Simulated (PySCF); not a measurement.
One of the candidates below gave these computed data.

All candidates are C5H10GeSi.

* NMR, other nuclei: isotropic shieldings of nuclei other than C and H, by class: 443 (1 Si), 1498 (1 Ge) ppm [GIAO CAM-B3LYP/pcSseg-1]
* Dipole: 1.02 D [B3LYP/def2-SVPD]
* 13C NMR: chemical shifts (computed TMS as zero) by class: 154.6 (1 C), 137.4 (1 C), 121.1 (1 C), 111.9 (1 C), 24.9 (1 C) ppm [GIAO CAM-B3LYP/pcSseg-1]
* Valence photoelectron: vertical ionisation energy: 9.63 eV [ΔSCF B3LYP/def2-SVPD]
* 1H NMR: chemical shifts (computed TMS as zero) by class: 5.88 (1 H), 5.57 (1 H), 4.47 (2 H), 4.05 (3 H), 2.07 (3 H) ppm [GIAO CAM-B3LYP/pcSseg-1]
* UV, first state: lowest singlet excitation: 5.54 eV (224 nm, f = 0.000) [TDDFT B3LYP/def2-SVPD]
* Polarisability: 123.1 au [B3LYP/def2-SVPD]
* Rotational structure: rotational constants A, B, C: 2.723, 0.589, 0.522 GHz [PBE0-D3(BJ)/def2-SVP]
* Triplet: lowest triplet excitation (Tamm–Dancoff): 4.29 eV [TDA B3LYP/def2-SVPD]
* UV, strongest line: among the 10 lowest singlet transitions: S10 at 6.97 eV (178 nm, f = 0.121) [TDDFT B3LYP/def2-SVPD]

Electronic properties: PySCF, gas phase, density fitting. Levels stand in brackets. Isolated species at its PBE0-D3(BJ)/def2-SVP geometry (one conformer only). The calculation is non-relativistic and has no spin–orbit coupling, an omission that weighs most on germanium. NMR values are class means; diastereotopic atoms form classes of their own.

Question: Which candidate is it?
A. `C#C[Si@@H](C=C)[CH2][GeH3]`
B. `C#C[C@H]([GeH3])[SiH2]C=C`
C. `C=[C](C)[GeH2][C]#C[SiH3]`

Answer: C. It is `C=[C](C)[GeH2][C]#C[SiH3]`. Numbering: `[CH2:1]=[C:2]([CH3:3])[GeH2:4][C:5]#[C:6][SiH3:7]`. 5 carbons fall into 5 classes; from least to most shielded: fully substituted alkene carbon [C2] (154.6 ppm), terminal =CH2 carbon [C1] (137.4 ppm), alkyne carbon [C5] (121.1 ppm), alkyne carbon [C6] (111.9 ppm), allylic carbon [C3] (24.9 ppm). Hydrogen classes from least to most shielded: 1 H on a terminal =CH2 carbon, C1 (5.88 ppm), 1 H on a terminal =CH2 carbon, C1 (5.57 ppm), 2 H on a germanium bonded to 2 C and 2 H, Ge4 (4.47 ppm), 3 H on an SiH3 silicon, Si7 (4.05 ppm), 3 H on an allylic carbon, C3 (2.07 ppm). The other shieldings belong to: 443 ppm, SiH3 silicon [Si7]; 1498 ppm, germanium bonded to 2 C and 2 H [Ge4]. The first electron is taken from the HOMO, whose largest Löwdin shares are 0.37 on the terminal =CH2 carbon, 0.34 on the fully substituted alkene carbon and 0.08 on the allylic carbon. The optimised geometry has point group C1 and is an asymmetric top. NMR values of atoms bound to Ge lack the spin–orbit term that these neighbours bring.

The others, at the same levels:
- `C#C[Si@@H](C=C)[CH2][GeH3]` fails: its computed 13C shifts are 146.9 (1 C), 145.3 (1 C), 106.0 (1 C), 89.2 (1 C), -13.0 (1 C) ppm, 1H shifts are 6.39 (1 H), 6.25 (1 H), 6.01 (1 H), 4.43 (1 H), 4.02 (3 H), 2.32 (1 H), -0.05 (1 H), -0.15 (1 H) ppm and lowest singlet excitation is 5.89 eV (211 nm, f = 0.006) (against 5.54 eV).
- `C#C[C@H]([GeH3])[SiH2]C=C` fails: its computed 13C shifts are 148.8 (1 C), 144.4 (1 C), 86.9 (1 C), 73.6 (1 C), -3.1 (1 C) ppm, 1H shifts are 6.27 (1 H), 6.26 (1 H), 6.24 (1 H), 4.38 (1 H), 4.32 (1 H), 4.07 (3 H), 1.84 (1 H), 1.03 (1 H) ppm and vertical ionisation energy is 8.91 eV (against 9.63 eV).

Each candidate is one conformer, not necessarily the lowest. The conformers computed, where there is a choice (atom-mapped SMILES and torsion angles):
- `[CH2:1]=[C:2]([CH3:3])[GeH2:4][C:5]#[C:6][SiH3:7]`: C1–C2–Ge4–C5 125°
- `[CH:1]#[C:2][Si@@H:3]([CH:4]=[CH2:5])[CH2:6][GeH3:7]`: C2–Si3–C4–C5 126°, C2–Si3–C6–Ge7 56°
- `[CH:1]#[C:2][C@H:3]([GeH3:4])[SiH2:5][CH:6]=[CH2:7]`: C2–C3–Si5–C6 -179°, C3–Si5–C6–C7 113°

Wall-clock times with 17 atoms in the input: CAM-B3LYP/pcSseg-1 NMR shielding (3 runs), 69 to 82 s each; PBE0-D3(BJ)/def2-SVP geometry optimisation, 4 min; TDDFT B3LYP/def2-SVPD (3 runs), 7.4 to 11 min each. They ran on one thread of Arm Neoverse N1 or Arm Neoverse V1. The times give a sense of scale, and aren't a controlled comparison. The hosts were shared with other jobs, which can slow a run.
